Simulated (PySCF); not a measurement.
P (SMILES [P]), quartet.

Here is a job for PySCF.
```python
from pyscf import gto, scf, dft

mol = gto.M(
    atom='''
P     0.000000    0.000000    0.000000
''',
    basis='def2-svp',
    charge=0,
    spin=3,
    verbose=4,
)

mf = dft.UKS(mol)
mf.xc = 'b3lyp'
mf.kernel()
```

Problem. Predict the total energy from B3LYP/def2-SVP.

Solution. -341.165976 Ha

Problem. What <S^2> does B3LYP/def2-SVP give?

Solution. 3.750

Problem. What HOMO energy does B3LYP/def2-SVP give?

Solution. -6.90 eV

Problem. Give the number of basis functions at the level B3LYP/def2-SVP.

Solution. 18

These values belong to the state on which the SCF converged, which isn't shown to be the lowest.
